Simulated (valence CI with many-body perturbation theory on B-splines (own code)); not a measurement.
# Energy levels of Cm⁹¹⁺

Computed by relativistic CI+MBPT: three valence electrons over a frozen Dirac-Fock core [He], radial functions for each j: 11 s, 11 p, 10 d, 8 f, 5 g, 2 h, with the one-electron correlation potential Σ1 (screened to all orders), the two-electron term Σ2, the three-electron term Σ3, Breit, model QED; selected single and double excitations, second order for the rest, scaled by the run's own slope (own B-spline code, finite nucleus).

The last digits are not significant, and no measured levels were compared; by estimate large intervals hold to a few tenths of a per cent, small ones and those within an open d or f shell to about a per cent.

Levels 136 to 180 of 201, with energies above the lowest level, (2s^2 2p1/2) J=1/2. "Leading %" is the weight of the configuration and term that name the level; weights of strongly mixed levels are sums over their largest components and can fall short. In the jj column 3d3/2^4 stands for four electrons in 3d with j = 3/2.

| No. | Configuration | Term | J | E (eV) | Leading % | Second component | Leading jj |
| --- | --- | --- | --- | --- | --- | --- | --- |
| 136 | 2s2p4f | ²G | 9/2 | 28272 | 43 | 31 % 2s2p4f ⁴G | 2s 2p1/2 4f7/2 (100 %) |
| 137 | 2s2p4f | ²F | 7/2 | 28273 | 31 | 30 % 2s2p4f ⁴D | 2s 2p1/2 4f7/2 (100 %) |
| 138 | 2s2p4f | ²D | 5/2 | 28274 | 41 | 27 % 2s2p4f ²F | 2s 2p1/2 4f7/2 (100 %) |
| 139 | 2p²4p | ²P° | 3/2 | 28459 | 37 | 18 % 2p²4p ⁴D° | 2p1/2^2 4p3/2 (98 %) |
| 140 | 2p²4d | ²D | 3/2 | 28482 | 44 | 31 % 2p²4d ⁴F | 2p1/2^2 4d3/2 (99 %) |
| 141 | 2p²4d | ²D | 5/2 | 28638 | 38 | 17 % 2p²4d ⁴D | 2p1/2^2 4d5/2 (99 %) |
| 142 | 2p²4f | ²F° | 5/2 | 28645 | 43 | 28 % 2p²4f ⁴G° | 2p1/2^2 4f5/2 (99 %) |
| 143 | 2p²4f | ²F° | 7/2 | 28716 | 38 | 17 % 2p²4f ²G° | 2p1/2^2 4f7/2 (99 %) |
| 144 | 2s²5s | ²S | 1/2 | 30077 | 99 |  | 2s^2 5s (99 %) |
| 145 | 2s²5p | ²P° | 1/2 | 30103 | 99 |  | 2s^2 5p1/2 (99 %) |
| 146 | 2s2p5s | ⁴P° | 1/2 | 30360 | 73 | 27 % 2s2p5s ²P° | 2s 2p1/2 5s (100 %) |
| 147 | 2s2p5p | ⁴D | 1/2 | 30383 | 62 | 22 % 2s2p5p ²P | 2s 2p1/2 5p1/2 (100 %) |
| 148 | 2s2p5s | ⁴P° | 3/2 | 30398 | 52 | 40 % 2s2p5s ²P° | 2s 2p1/2 5s (92 %) |
| 149 | 2s2p5s | ²P° | 1/2 | 30405 | 84 | 16 % 2s2p5s ⁴P° | 2s 2p1/2 5s (100 %) |
| 150 | 2s²5p | ²P° | 3/2 | 30417 | 91 | 5 % 2s2p5s ⁴P° | 2s^2 5p3/2 (91 %) |
| 151 | 2s2p5p | ⁴D | 3/2 | 30421 | 34 | 32 % 2s2p5p ²D | 2s 2p1/2 5p1/2 (88 %) |
| 152 | 2s2p5p | ⁴P | 1/2 | 30430 | 38 | 21 % 2s2p5p ²P | 2s 2p1/2 5p1/2 (100 %) |
| 153 | 2s²5d | ²D | 3/2 | 30431 | 87 | 4 % 2s2p5p ⁴D | 2s^2 5d3/2 (87 %) |
| 154 | 2s²5d | ²D | 5/2 | 30508 | 99 |  | 2s^2 5d5/2 (99 %) |
| 155 | 2s²5f | ²F° | 5/2 | 30516 | 99 |  | 2s^2 5f5/2 (99 %) |
| 156 | 2s²5f | ²F° | 7/2 | 30552 | 99 |  | 2s^2 5f7/2 (99 %) |
| 157 | 2s²5g | ²G | 7/2 | 30553 | 99 |  | 2s^2 5g7/2 (99 %) |
| 158 | 2s²5g | ²G | 9/2 | 30574 | 99 |  | 2s^2 5g9/2 (99 %) |
| 159 | 2s2p5p | ⁴P | 3/2 | 30697 | 29 | 27 % 2s2p5p ⁴D | 2s 2p1/2 5p3/2 (100 %) |
| 160 | 2s2p5d | ⁴F° | 3/2 | 30710 | 53 | 16 % 2s2p5d ²D° | 2s 2p1/2 5d3/2 (100 %) |
| 161 | 2s2p5p | ²P | 1/2 | 30738 | 44 | 21 % 2s2p5p ²S | 2s 2p1/2 5p3/2 (99 %) |
| 162 | 2s2p5p | ²D | 5/2 | 30738 | 43 | 40 % 2s2p5p ⁴D | 2s 2p1/2 5p3/2 (100 %) |
| 163 | 2s2p5p | ²D | 3/2 | 30739 | 37 | 26 % 2s2p5p ²P | 2s 2p1/2 5p3/2 (100 %) |
| 164 | 2s2p5d | ²F° | 5/2 | 30749 | 38 | 36 % 2s2p5d ⁴F° | 2s 2p1/2 5d3/2 (100 %) |
| 165 | 2s2p5d | ²D° | 3/2 | 30752 | 28 | 22 % 2s2p5d ⁴F° | 2s 2p1/2 5d3/2 (100 %) |
| 166 | 2s2p5d | ⁴D° | 1/2 | 30753 | 51 | 43 % 2s2p5d ²P° | 2s 2p1/2 5d3/2 (100 %) |
| 167 | 2s2p5d | ⁴D° | 5/2 | 30789 | 26 | 25 % 2s2p5d ²F° | 2s 2p1/2 5d5/2 (100 %) |
| 168 | 2s2p5f | ⁴G | 5/2 | 30795 | 43 | 19 % 2s2p5f ⁴F | 2s 2p1/2 5f5/2 (100 %) |
| 169 | 2s2p5d | ²F° | 7/2 | 30830 | 43 | 34 % 2s2p5d ⁴F° | 2s 2p1/2 5d5/2 (100 %) |
| 170 | 2s2p5d | ²F° | 5/2 | 30831 | 33 | 29 % 2s2p5d ²D° | 2s 2p1/2 5d5/2 (100 %) |
| 171 | 2s2p5f | ⁴F | 7/2 | 30832 | 27 | 24 % 2s2p5f ⁴D | 2s 2p1/2 5f7/2 (99 %) |
| 172 | 2s2p5d | ²P° | 3/2 | 30832 | 39 | 29 % 2s2p5d ²D° | 2s 2p1/2 5d5/2 (100 %) |
| 173 | 2s2p5g | ⁴H° | 7/2 | 30832 | 41 | 19 % 2s2p5g ⁴G° | 2s 2p1/2 5g7/2 (100 %) |
| 174 | 2s2p5f | ²G | 7/2 | 30836 | 44 | 28 % 2s2p5f ⁴G | 2s 2p1/2 5f5/2 (99 %) |
| 175 | 2s2p5f | ⁴G | 5/2 | 30836 | 31 | 30 % 2s2p5f ²F | 2s 2p1/2 5f5/2 (100 %) |
| 176 | 2s2p5f | ⁴F | 3/2 | 30837 | 46 | 43 % 2s2p5f ²D | 2s 2p1/2 5f5/2 (100 %) |
| 177 | 2p²5s | ⁴P | 1/2 | 30849 | 44 | 32 % 2p²5s ²S | 2p1/2^2 5s (98 %) |
| 178 | 2s2p5g | ⁴F° | 9/2 | 30853 | 26 | 24 % 2s2p5g ⁴G° | 2s 2p1/2 5g9/2 (100 %) |
| 179 | 2p²5p | ²P° | 1/2 | 30870 | 47 | 37 % 2p²5p ⁴D° | 2p1/2^2 5p1/2 (98 %) |
| 180 | 2s2p5f | ²G | 9/2 | 30872 | 43 | 31 % 2s2p5f ⁴G | 2s 2p1/2 5f7/2 (100 %) |

Where two levels of one J and parity lie close, their mixing, g and order are uncertain.

Cost: the run behind this needed 73 s (wall time) on one thread of Arm Neoverse V2. The host was shared with other jobs, which can slow a run.
